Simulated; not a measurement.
## Molecular dynamics of CH$_{6}$GaNSSi

The input (input.yaml):

```yaml
crystal:
  periodic: [false, false, false]
  atoms:
    - { symbol: Ga, position_ang: [-0.480978, 0.246461, 1.993607] }
    - { symbol: "N", position_ang: [-0.154134, 0.109186, 0.213118] }
    - { symbol: C, position_ang: [0.054685, -1.081931, -0.546994] }
    - { symbol: S, position_ang: [0.962822, -0.578466, -2.09656] }
    - { symbol: Si, position_ang: [0.306406, 1.452446, -0.875836] }
    - { symbol: H, position_ang: [-0.578657, 1.729791, 2.472867] }
    - { symbol: H, position_ang: [-0.633214, -1.079637, 2.801038] }
    - { symbol: H, position_ang: [-0.889368, -1.546714, -0.927785] }
    - { symbol: H, position_ang: [0.627084, -1.872408, -0.007332] }
    - { symbol: H, position_ang: [1.703225, 0.723946, -1.339741] }
    - { symbol: H, position_ang: [-0.917882, 1.897325, -1.686383] }
basis:
  gaussian: { orbitals: def2-SVP }
hamiltonian:
  xc: lda
md:
  timestep: 0.5
  n_steps: 200
  ensemble: nve
  temperature: 100.0
  initial_velocities: maxwell_boltzmann
  seed: 7839
```

Run as:

```bash
$ dft run input.yaml --threads 2 --pin off --max-ram 3072MiB --backend cpu --events-out ev --progress --plain --runs-dir out
```

It starts at the highest image of a converged band, a first-order saddle point between two minima.

Output, in part (one step line in 4, the closing report, with atoms numbered from 0):

```
md step     0: t =     0.00 fs  T =   100.0 K  F+E_penalty+E_count = -73525.54765040 eV  E_kin = 0.116334 eV  conserved = -73525.43131640 eV  (32 SCF iters)
md step     4: t =     2.00 fs  T =    92.6 K  F+E_penalty+E_count = -73525.53898164 eV  E_kin = 0.107780 eV  conserved = -73525.43120118 eV  (34 SCF iters)
md step     8: t =     4.00 fs  T =    88.8 K  F+E_penalty+E_count = -73525.53439834 eV  E_kin = 0.103287 eV  conserved = -73525.43111119 eV  (34 SCF iters)
md step    12: t =     6.00 fs  T =   107.8 K  F+E_penalty+E_count = -73525.55642299 eV  E_kin = 0.125354 eV  conserved = -73525.43106857 eV  (34 SCF iters)
md step    16: t =     8.00 fs  T =   162.1 K  F+E_penalty+E_count = -73525.61959121 eV  E_kin = 0.188635 eV  conserved = -73525.43095576 eV  (33 SCF iters)
md step    20: t =    10.00 fs  T =   274.5 K  F+E_penalty+E_count = -73525.75021421 eV  E_kin = 0.319325 eV  conserved = -73525.43088971 eV  (33 SCF iters)
md step    24: t =    12.00 fs  T =   465.0 K  F+E_penalty+E_count = -73525.97167455 eV  E_kin = 0.540937 eV  conserved = -73525.43073741 eV  (32 SCF iters)
md step    28: t =    14.00 fs  T =   763.7 K  F+E_penalty+E_count = -73526.31935281 eV  E_kin = 0.888421 eV  conserved = -73525.43093194 eV  (32 SCF iters)
md step    32: t =    16.00 fs  T =  1139.0 K  F+E_penalty+E_count = -73526.75704233 eV  E_kin = 1.325058 eV  conserved = -73525.43198467 eV  (31 SCF iters)
md step    36: t =    18.00 fs  T =  1434.5 K  F+E_penalty+E_count = -73527.10165700 eV  E_kin = 1.668766 eV  conserved = -73525.43289084 eV  (31 SCF iters)
md step    40: t =    20.00 fs  T =  1522.3 K  F+E_penalty+E_count = -73527.20389708 eV  E_kin = 1.770972 eV  conserved = -73525.43292466 eV  (31 SCF iters)
md step    44: t =    22.00 fs  T =  1412.6 K  F+E_penalty+E_count = -73527.07590670 eV  E_kin = 1.643363 eV  conserved = -73525.43254364 eV  (31 SCF iters)
md step    48: t =    24.00 fs  T =  1191.5 K  F+E_penalty+E_count = -73526.81801743 eV  E_kin = 1.386065 eV  conserved = -73525.43195275 eV  (30 SCF iters)
md step    52: t =    26.00 fs  T =   977.9 K  F+E_penalty+E_count = -73526.56910830 eV  E_kin = 1.137644 eV  conserved = -73525.43146468 eV  (30 SCF iters)
md step    56: t =    28.00 fs  T =   870.7 K  F+E_penalty+E_count = -73526.44417455 eV  E_kin = 1.012944 eV  conserved = -73525.43123079 eV  (30 SCF iters)
md step    60: t =    30.00 fs  T =   914.6 K  F+E_penalty+E_count = -73526.49536527 eV  E_kin = 1.063951 eV  conserved = -73525.43141411 eV  (31 SCF iters)
md step    64: t =    32.00 fs  T =  1060.2 K  F+E_penalty+E_count = -73526.66573549 eV  E_kin = 1.233350 eV  conserved = -73525.43238511 eV  (31 SCF iters)
md step    68: t =    34.00 fs  T =  1137.9 K  F+E_penalty+E_count = -73526.75647231 eV  E_kin = 1.323819 eV  conserved = -73525.43265324 eV  (31 SCF iters)
md step    72: t =    36.00 fs  T =  1099.7 K  F+E_penalty+E_count = -73526.71170387 eV  E_kin = 1.279376 eV  conserved = -73525.43232807 eV  (31 SCF iters)
md step    76: t =    38.00 fs  T =   988.1 K  F+E_penalty+E_count = -73526.58205242 eV  E_kin = 1.149517 eV  conserved = -73525.43253535 eV  (32 SCF iters)
md step    80: t =    40.00 fs  T =   789.8 K  F+E_penalty+E_count = -73526.35057429 eV  E_kin = 0.918817 eV  conserved = -73525.43175711 eV  (31 SCF iters)
md step    84: t =    42.00 fs  T =   631.7 K  F+E_penalty+E_count = -73526.16605697 eV  E_kin = 0.734870 eV  conserved = -73525.43118729 eV  (30 SCF iters)
md step    88: t =    44.00 fs  T =   619.3 K  F+E_penalty+E_count = -73526.15176025 eV  E_kin = 0.720414 eV  conserved = -73525.43134587 eV  (30 SCF iters)
md step    92: t =    46.00 fs  T =   726.6 K  F+E_penalty+E_count = -73526.27690664 eV  E_kin = 0.845270 eV  conserved = -73525.43163630 eV  (31 SCF iters)
md step    96: t =    48.00 fs  T =   901.0 K  F+E_penalty+E_count = -73526.47981033 eV  E_kin = 1.048226 eV  conserved = -73525.43158388 eV  (31 SCF iters)
md step   100: t =    50.00 fs  T =  1132.3 K  F+E_penalty+E_count = -73526.74928616 eV  E_kin = 1.317207 eV  conserved = -73525.43207939 eV  (31 SCF iters)
md step   104: t =    52.00 fs  T =  1313.5 K  F+E_penalty+E_count = -73526.96089899 eV  E_kin = 1.528001 eV  conserved = -73525.43289779 eV  (30 SCF iters)
md step   108: t =    54.00 fs  T =  1292.1 K  F+E_penalty+E_count = -73526.93604489 eV  E_kin = 1.503126 eV  conserved = -73525.43291875 eV  (30 SCF iters)
md step   112: t =    56.00 fs  T =  1076.5 K  F+E_penalty+E_count = -73526.68428348 eV  E_kin = 1.252366 eV  conserved = -73525.43191748 eV  (30 SCF iters)
md step   116: t =    58.00 fs  T =   864.3 K  F+E_penalty+E_count = -73526.43635436 eV  E_kin = 1.005508 eV  conserved = -73525.43084642 eV  (30 SCF iters)
md step   120: t =    60.00 fs  T =   864.4 K  F+E_penalty+E_count = -73526.43630841 eV  E_kin = 1.005588 eV  conserved = -73525.43072077 eV  (30 SCF iters)
md step   124: t =    62.00 fs  T =  1102.4 K  F+E_penalty+E_count = -73526.71403864 eV  E_kin = 1.282523 eV  conserved = -73525.43151532 eV  (31 SCF iters)
md step   128: t =    64.00 fs  T =  1412.3 K  F+E_penalty+E_count = -73527.07572762 eV  E_kin = 1.643005 eV  conserved = -73525.43272220 eV  (31 SCF iters)
md step   132: t =    66.00 fs  T =  1557.7 K  F+E_penalty+E_count = -73527.24515927 eV  E_kin = 1.812186 eV  conserved = -73525.43297287 eV  (31 SCF iters)
md step   136: t =    68.00 fs  T =  1470.0 K  F+E_penalty+E_count = -73527.14262037 eV  E_kin = 1.710066 eV  conserved = -73525.43255438 eV  (32 SCF iters)
md step   140: t =    70.00 fs  T =  1201.0 K  F+E_penalty+E_count = -73526.82978176 eV  E_kin = 1.397151 eV  conserved = -73525.43263046 eV  (31 SCF iters)
md step   144: t =    72.00 fs  T =   772.8 K  F+E_penalty+E_count = -73526.33070602 eV  E_kin = 0.898977 eV  conserved = -73525.43172893 eV  (32 SCF iters)
md step   148: t =    74.00 fs  T =   356.4 K  F+E_penalty+E_count = -73525.84533416 eV  E_kin = 0.414624 eV  conserved = -73525.43071023 eV  (33 SCF iters)
md step   152: t =    76.00 fs  T =   154.2 K  F+E_penalty+E_count = -73525.60979738 eV  E_kin = 0.179357 eV  conserved = -73525.43044001 eV  (34 SCF iters)
md step   156: t =    78.00 fs  T =   223.5 K  F+E_penalty+E_count = -73525.69103238 eV  E_kin = 0.260060 eV  conserved = -73525.43097262 eV  (33 SCF iters)
md step   160: t =    80.00 fs  T =   458.1 K  F+E_penalty+E_count = -73525.96483815 eV  E_kin = 0.532953 eV  conserved = -73525.43188476 eV  (32 SCF iters)
md step   164: t =    82.00 fs  T =   712.7 K  F+E_penalty+E_count = -73526.26049822 eV  E_kin = 0.829110 eV  conserved = -73525.43138828 eV  (34 SCF iters)
md step   168: t =    84.00 fs  T =  1062.6 K  F+E_penalty+E_count = -73526.66793784 eV  E_kin = 1.236214 eV  conserved = -73525.43172377 eV  (32 SCF iters)
md step   172: t =    86.00 fs  T =  1403.2 K  F+E_penalty+E_count = -73527.06654792 eV  E_kin = 1.632434 eV  conserved = -73525.43411392 eV  (31 SCF iters)
md step   176: t =    88.00 fs  T =  1369.9 K  F+E_penalty+E_count = -73527.02677347 eV  E_kin = 1.593632 eV  conserved = -73525.43314194 eV  (31 SCF iters)
md step   180: t =    90.00 fs  T =  1101.2 K  F+E_penalty+E_count = -73526.71265683 eV  E_kin = 1.281098 eV  conserved = -73525.43155885 eV  (31 SCF iters)
md step   184: t =    92.00 fs  T =   905.1 K  F+E_penalty+E_count = -73526.48384543 eV  E_kin = 1.052927 eV  conserved = -73525.43091892 eV  (32 SCF iters)
md step   188: t =    94.00 fs  T =   916.3 K  F+E_penalty+E_count = -73526.49716081 eV  E_kin = 1.065914 eV  conserved = -73525.43124667 eV  (31 SCF iters)
md step   192: t =    96.00 fs  T =  1072.5 K  F+E_penalty+E_count = -73526.67975375 eV  E_kin = 1.247702 eV  conserved = -73525.43205183 eV  (30 SCF iters)
md step   196: t =    98.00 fs  T =  1232.7 K  F+E_penalty+E_count = -73526.86633997 eV  E_kin = 1.434029 eV  conserved = -73525.43231123 eV  (31 SCF iters)
md step   200: t =   100.00 fs  T =  1342.9 K  F+E_penalty+E_count = -73526.99533383 eV  E_kin = 1.562235 eV  conserved = -73525.43309866 eV  (32 SCF iters)
Total energy: -73526.99537385 eV, -2702.0672416016 hartree
Atom 0 at    -0.507720     0.256204     1.994754 Å, force    -0.058189    -0.115090     0.234605 eV/Å
Atom 1 at    -0.023585     0.085923     0.252753 Å, force    -0.433025     0.345972    -0.205861 eV/Å
Atom 2 at     0.122702    -1.162554    -0.519437 Å, force     0.164956     0.959661    -0.083074 eV/Å
Atom 3 at     0.843021    -0.512387    -2.096793 Å, force    -0.121021     0.234447     0.405087 eV/Å
Atom 4 at     0.395046     1.343719    -0.925731 Å, force    -0.527351    -2.705536    -2.538489 eV/Å
Atom 5 at    -0.692090     1.711313     2.508114 Å, force     0.033815     0.155993    -0.046242 eV/Å
Atom 6 at    -0.660171    -1.044746     2.832360 Å, force    -0.018285    -0.104812     0.013405 eV/Å
Atom 7 at    -0.843857    -1.675567    -0.733152 Å, force     0.005887     0.061774     0.043998 eV/Å
Atom 8 at     0.803806    -1.888179    -0.022909 Å, force     0.047182     0.031619     0.105454 eV/Å
Atom 9 at     1.537550     2.144849    -0.762497 Å, force     1.669310     1.166313     1.127559 eV/Å
Atom 10 at    -0.268232     2.142295    -2.070123 Å, force    -0.763280    -0.030342     0.943558 eV/Å
Dipole moment:    -0.180286     0.105639     0.388629 e Å
```

All steps were run. The conserved energy stayed within 0.26 meV per atom of its start (net change -0.16 meV per atom), so the integration is sound. The system heated up, since it started high on the potential surface and ran downhill. A run of 0.1 ps of so small a system gives no equilibrium averages. The orbitals stay closed-shell, which can raise the energy where a bond breaks towards radicals; this wasn't checked here.

The step under study would form S4–H10 and break Si5–H10. These pairs go: S4–H10 1.68 → 3.05 Å, Si5–H10 1.64 → 1.40 Å. In the last frame they stand as before the step (other bonds may differ from the relaxed reactants and products). It ends as one piece, CH6GaNSSi. Pairs count as bonded within 1.25 times the sum of covalent radii (0.12 Å more for H–H).

Last frame:

```xyz
11
Properties=species:S:1:pos:R:3
Ga -0.508 0.256 1.995
N -0.024 0.086 0.253
C 0.123 -1.163 -0.519
S 0.843 -0.512 -2.097
Si 0.395 1.344 -0.926
H -0.692 1.711 2.508
H -0.660 -1.045 2.832
H -0.844 -1.676 -0.733
H 0.804 -1.888 -0.023
H 1.538 2.145 -0.762
H -0.268 2.142 -2.070
```

Time of the run: 5.1 min on 2 threads of Arm Neoverse V2, on a shared host, peak memory 0.18 GiB.
